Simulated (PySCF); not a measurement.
C3H7BeI, SMILES C[CH](C)[Be][I] (B3LYP/def2-SVP optimised geometry):

```
12

Be     0.612    -0.047     0.000
I      2.803    -0.047     0.000
C     -1.076    -0.063    -0.020
C     -1.701     1.348    -0.061
C     -1.690    -0.909     1.117
H     -1.341    -0.564    -0.977
H     -2.803     1.298    -0.146
H     -1.480     1.920     0.858
H     -1.337     1.947    -0.912
H     -1.316    -1.947     1.120
H     -2.791    -0.961     1.030
H     -1.469    -0.480     2.110
```

Method: B3LYP/def2-TZVP, def2 effective core potentials past Kr run with PySCF.

### Question
What are the frontier orbital energies and the dipole moment?

### Answer
HOMO-2 -7.66 eV, HOMO-1 -7.66 eV, HOMO -7.46 eV, LUMO -0.64 eV, LUMO+1 -0.62 eV; dipole moment 0.90 D.

On the same geometry PySCF with PBE/def2-TZVP, def2 effective core potentials past Kr gives HOMO-2 -6.81 eV, HOMO-1 -6.81 eV, HOMO -6.36 eV, LUMO -1.24 eV, LUMO+1 -1.23 eV; dipole moment 0.82 D.
